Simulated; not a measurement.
Relaxation of W2(Me)6 (C₆H₁₈W₂) (charge 0, singlet) with RKS r2SCAN-D4/def2-SVP.

Positions (Å) and forces (eV/Å) at steps 15, 16, 17, 18, 19, 20 of 20:

```xyz
26
step=15 energy=-10159.8973 eV
W     0.929   -0.572   -0.375   -0.002   -0.002   -0.011
C     1.705   -1.450    1.380    0.000   -0.002    0.058
C     0.132   -1.941   -1.768   -0.043   -0.028   -0.027
C     2.131    0.941   -1.219    0.011    0.059   -0.020
W    -0.929    0.573    0.374   -0.001   -0.003    0.011
C    -2.530   -0.400   -0.596   -0.021   -0.043   -0.045
C    -0.573    2.554   -0.261    0.039    0.045   -0.022
C    -0.867    0.295    2.464    0.023   -0.024    0.057
H     2.678   -1.934    1.157   -0.025    0.010    0.005
H     0.992   -2.240    1.699    0.030    0.032   -0.017
H     1.831   -0.771    2.244   -0.008   -0.039   -0.039
H    -0.213   -1.356   -2.647    0.018   -0.023    0.040
H    -0.735   -2.534   -1.423    0.042    0.033   -0.022
H     0.929   -2.634   -2.109   -0.020    0.019    0.008
H     1.622    1.603   -1.946    0.030   -0.032    0.045
H     3.017    0.485   -1.709   -0.025    0.012    0.016
H     2.492    1.594   -0.396   -0.017   -0.034   -0.036
H    -3.475    0.146   -0.399    0.026   -0.015   -0.003
H    -2.620   -1.414   -0.151    0.006    0.051   -0.019
H    -2.418   -0.542   -1.687   -0.008    0.002    0.063
H     0.413    2.968    0.021   -0.053   -0.021   -0.022
H    -1.368    3.221    0.133    0.020   -0.018   -0.012
H    -0.621    2.578   -1.370   -0.002   -0.005    0.051
H    -0.740   -0.750    2.806   -0.001    0.063   -0.019
H     0.004    0.864    2.855   -0.044   -0.027   -0.024
H    -1.785    0.714    2.925    0.027   -0.011   -0.015
26
step=16 energy=-10159.8988 eV
W     0.928   -0.572   -0.375   -0.018    0.019    0.017
C     1.699   -1.452    1.380   -0.007   -0.010    0.063
C     0.130   -1.937   -1.772   -0.057   -0.022   -0.031
C     2.132    0.944   -1.212    0.004    0.077   -0.018
W    -0.929    0.573    0.374    0.021   -0.013   -0.016
C    -2.528   -0.405   -0.594   -0.020   -0.055   -0.043
C    -0.574    2.551   -0.267    0.054    0.049   -0.036
C    -0.862    0.298    2.465    0.041   -0.034    0.061
H     2.683   -1.917    1.163   -0.024    0.007    0.014
H     0.992   -2.262    1.664    0.041    0.042   -0.022
H     1.798   -0.795    2.265   -0.005   -0.045   -0.061
H    -0.177   -1.338   -2.657    0.024   -0.035    0.053
H    -0.761   -2.510   -1.454    0.064    0.038   -0.026
H     0.921   -2.645   -2.096   -0.027    0.017    0.003
H     1.628    1.642   -1.909    0.047   -0.056    0.056
H     3.003    0.487   -1.726   -0.024    0.023    0.016
H     2.514    1.560   -0.369   -0.024   -0.050   -0.055
H    -3.469    0.156   -0.417    0.021   -0.025   -0.010
H    -2.626   -1.402   -0.112    0.004    0.070   -0.027
H    -2.415   -0.588   -1.679   -0.012    0.016    0.085
H     0.425    2.967   -0.032   -0.086   -0.030   -0.021
H    -1.352    3.223    0.150    0.028   -0.014   -0.019
H    -0.668    2.561   -1.375   -0.002   -0.004    0.079
H    -0.694   -0.736    2.821   -0.016    0.089   -0.023
H    -0.009    0.906    2.840   -0.066   -0.039   -0.029
H    -1.792    0.693    2.923    0.037   -0.015   -0.008
26
step=17 energy=-10159.9001 eV
W     0.928   -0.572   -0.374    0.019   -0.018   -0.040
C     1.701   -1.458    1.377   -0.009    0.004    0.063
C     0.133   -1.934   -1.774   -0.046   -0.021   -0.025
C     2.136    0.943   -1.208    0.004    0.071   -0.017
W    -0.929    0.573    0.373   -0.017    0.011    0.040
C    -2.531   -0.404   -0.589   -0.015   -0.051   -0.050
C    -0.578    2.551   -0.270    0.057    0.049   -0.035
C    -0.861    0.301    2.464    0.029   -0.026    0.057
H     2.690   -1.914    1.171   -0.024    0.014   -0.008
H     0.997   -2.276    1.643    0.021    0.029   -0.009
H     1.783   -0.809    2.269   -0.003   -0.035   -0.031
H    -0.154   -1.329   -2.661    0.012   -0.021    0.037
H    -0.769   -2.498   -1.470    0.043    0.028   -0.018
H     0.917   -2.652   -2.092   -0.014    0.019    0.010
H     1.636    1.660   -1.887    0.035   -0.043    0.046
H     3.000    0.491   -1.736   -0.026    0.007    0.018
H     2.529    1.536   -0.354   -0.020   -0.031   -0.041
H    -3.474    0.159   -0.428    0.033   -0.009    0.002
H    -2.634   -1.391   -0.089    0.008    0.045   -0.022
H    -2.414   -0.608   -1.670   -0.013    0.005    0.059
H     0.426    2.967   -0.063   -0.070   -0.025   -0.020
H    -1.344    3.230    0.158    0.019   -0.027   -0.011
H    -0.700    2.551   -1.375    0.005   -0.002    0.059
H    -0.672   -0.725    2.831   -0.011    0.068   -0.024
H    -0.020    0.929    2.831   -0.044   -0.032   -0.025
H    -1.796    0.683    2.924    0.028   -0.010   -0.016
26
step=18 energy=-10159.9012 eV
W     0.927   -0.573   -0.377   -0.008    0.006    0.050
C     1.691   -1.459    1.378    0.029   -0.005   -0.008
C     0.132   -1.931   -1.781   -0.013   -0.013   -0.008
C     2.137    0.946   -1.202    0.011    0.041   -0.013
W    -0.927    0.571    0.377    0.000   -0.001   -0.052
C    -2.526   -0.410   -0.587   -0.026    0.007   -0.008
C    -0.577    2.546   -0.276    0.024    0.042   -0.017
C    -0.858    0.306    2.468    0.017   -0.018    0.037
H     2.687   -1.901    1.169    0.001   -0.005    0.007
H     0.995   -2.290    1.616   -0.006    0.000   -0.004
H     1.759   -0.832    2.284   -0.005    0.002   -0.010
H    -0.126   -1.316   -2.669   -0.002    0.000    0.005
H    -0.783   -2.482   -1.500    0.009    0.010   -0.002
H     0.912   -2.657   -2.087    0.001    0.005    0.005
H     1.650    1.694   -1.853    0.016   -0.032    0.031
H     2.991    0.493   -1.747   -0.011    0.002    0.006
H     2.547    1.500   -0.330   -0.015   -0.015   -0.021
H    -3.463    0.164   -0.436    0.004   -0.005    0.000
H    -2.635   -1.381   -0.060    0.007    0.005    0.000
H    -2.417   -0.643   -1.661    0.008    0.005    0.017
H     0.431    2.970   -0.115   -0.053   -0.031   -0.009
H    -1.331    3.228    0.170    0.010   -0.008   -0.006
H    -0.744    2.530   -1.375    0.007   -0.006    0.040
H    -0.640   -0.708    2.850   -0.002    0.029   -0.014
H    -0.033    0.962    2.818   -0.009   -0.014   -0.008
H    -1.798    0.671    2.928    0.007   -0.003   -0.017
26
step=19 energy=-10159.9015 eV
W     0.928   -0.573   -0.374   -0.016    0.023   -0.011
C     1.696   -1.461    1.378   -0.001    0.001   -0.004
C     0.130   -1.929   -1.778    0.012   -0.005    0.001
C     2.137    0.946   -1.197    0.003    0.013   -0.011
W    -0.929    0.572    0.373    0.025   -0.009    0.011
C    -2.529   -0.408   -0.589   -0.003    0.003    0.003
C    -0.580    2.547   -0.279    0.022    0.017   -0.011
C    -0.854    0.305    2.464   -0.012   -0.001    0.008
H     2.689   -1.907    1.171   -0.002    0.002    0.000
H     0.994   -2.289    1.614   -0.003   -0.008    0.005
H     1.763   -0.834    2.284    0.000    0.001    0.000
H    -0.127   -1.312   -2.665    0.001    0.002   -0.001
H    -0.785   -2.480   -1.499    0.003    0.002    0.002
H     0.912   -2.654   -2.083   -0.004   -0.005   -0.006
H     1.650    1.698   -1.843    0.010   -0.018    0.013
H     2.987    0.492   -1.745   -0.001    0.008    0.002
H     2.550    1.496   -0.324   -0.006   -0.010   -0.011
H    -3.467    0.163   -0.435    0.002   -0.004   -0.003
H    -2.632   -1.380   -0.061   -0.003   -0.005    0.001
H    -2.419   -0.641   -1.662    0.001    0.002    0.003
H     0.429    2.968   -0.125   -0.031   -0.012   -0.004
H    -1.330    3.230    0.170    0.007   -0.005   -0.005
H    -0.753    2.526   -1.376    0.002    0.001    0.020
H    -0.634   -0.707    2.847   -0.004    0.012   -0.007
H    -0.031    0.964    2.813   -0.006   -0.003   -0.005
H    -1.797    0.668    2.920    0.005   -0.002    0.009
26
step=20 energy=-10159.9017 eV
W     0.928   -0.573   -0.375   -0.002    0.001    0.001
C     1.694   -1.462    1.377   -0.001   -0.001    0.000
C     0.132   -1.929   -1.780    0.001    0.000   -0.001
C     2.139    0.945   -1.198    0.001   -0.001    0.001
W    -0.928    0.572    0.375    0.002   -0.001    0.000
C    -2.529   -0.409   -0.587    0.000   -0.001    0.001
C    -0.581    2.547   -0.279   -0.002    0.000    0.000
C    -0.855    0.307    2.466    0.000    0.001    0.000
H     2.688   -1.907    1.170    0.000    0.000    0.000
H     0.994   -2.290    1.615    0.000    0.000    0.000
H     1.761   -0.834    2.283    0.000    0.000    0.000
H    -0.128   -1.312   -2.666    0.000    0.000    0.000
H    -0.782   -2.480   -1.499    0.000    0.000    0.000
H     0.912   -2.654   -2.088    0.000    0.000    0.000
H     1.652    1.695   -1.845    0.000    0.000   -0.001
H     2.991    0.493   -1.744    0.000    0.000    0.000
H     2.549    1.496   -0.324    0.000    0.000    0.000
H    -3.467    0.162   -0.433    0.000    0.000    0.000
H    -2.632   -1.382   -0.061    0.000    0.000    0.000
H    -2.418   -0.639   -1.660    0.000    0.000    0.000
H     0.427    2.968   -0.124    0.001    0.001    0.000
H    -1.331    3.230    0.169    0.000    0.000    0.000
H    -0.753    2.526   -1.376    0.000    0.000    0.000
H    -0.638   -0.706    2.847    0.000    0.000    0.000
H    -0.030    0.963    2.814    0.000    0.000    0.000
H    -1.796    0.672    2.925    0.000    0.000    0.000
```

In the def2 sets W takes a core potential; there is no spin–orbit coupling. The restricted singlet is unstable towards broken spin symmetry in Hartree–Fock (as tested in another run); at r2SCAN-D4/def2-SVP this wasn't settled. The relaxation made no stability test and no search for a lower SCF solution.

Timing: the r2SCAN-D4/def2-SVP relaxation behind this (26 atoms in its input) took 2.2 min on 4 threads of Arm Neoverse V2. Launch command: `dft run in.yaml --threads 4 --pin off --events-out ev --progress --plain --max-ram 6963MiB`. The host was shared with other jobs. The program was a development build.
